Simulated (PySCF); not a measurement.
C₂H₁₀BP.
SMILES: `[BH3-][PH+](C)C`

The closed-shell ground state was solved at several levels (PySCF, density fitting, gas phase, non-relativistic). Geometry: PBE0-D3(BJ)/def2-SVP; no solvent, vibrations or thermal averaging.

```tsv
level	basis functions	total energy (Eh)	HOMO (eV)	LUMO (eV)	gap (eV)	dipole (D)
PBE0/cc-pVDZ	110	-448.1599	-7.99	0.93	8.92	5.08
PBE0/aug-cc-pVDZ	186	-448.1678	-8.10	-0.39	7.71	5.00
PBE0/IGLO-III	249	-448.2199	-8.15	0.21	8.36	5.01
PBE0/cc-pVTZ	264	-448.2154	-8.13	0.51	8.64	5.01
```

Task: Estimate the row for PBE0/pcSseg-0, a basis of 60 functions; the other rows only guide the guess.

Result: Total energy -447.4994 Eh, HOMO -8.22 eV, LUMO 0.90 eV, gap 9.12 eV, dipole 5.18 D.

Task: Over all these levels, which gives the widest orbital gap and which the narrowest?

Result: PBE0/pcSseg-0 has the widest, 9.12 eV, and PBE0/aug-cc-pVDZ the narrowest, 7.71 eV. From the narrowest to the widest the HOMO moves by -0.12 eV and the LUMO by +1.29 eV.

Task: How much does the basis alone move the frontier levels among the 5 PBE0 rows (the withheld one included)?

Result: The HOMO by 0.23 eV and the LUMO by 1.32 eV. By rising basis size (HOMO, LUMO in eV): pcSseg-0 -8.22, 0.90; cc-pVDZ -7.99, 0.93; aug-cc-pVDZ -8.10, -0.39; IGLO-III -8.15, 0.21; cc-pVTZ -8.13, 0.51.

Task: How far do the dipole and the HOMO energy spread over the levels?

Result: The dipole runs from 5.00 to 5.18 D (mean 5.06 D) and the HOMO from -8.22 to -7.99 eV.

Wall-clock times with 14 atoms in the input: PBE0/pcSseg-0 NMR shielding, 4 s; PBE0/cc-pVDZ NMR shielding, 7.7 s; PBE0/aug-cc-pVDZ NMR shielding, 15 s; PBE0/IGLO-III NMR shielding, 22 s; PBE0/cc-pVTZ NMR shielding, 25 s. They ran on one thread of Arm Neoverse V1. The times give a sense of scale, and aren't a controlled comparison. The hosts were shared with other jobs, which can slow a run.
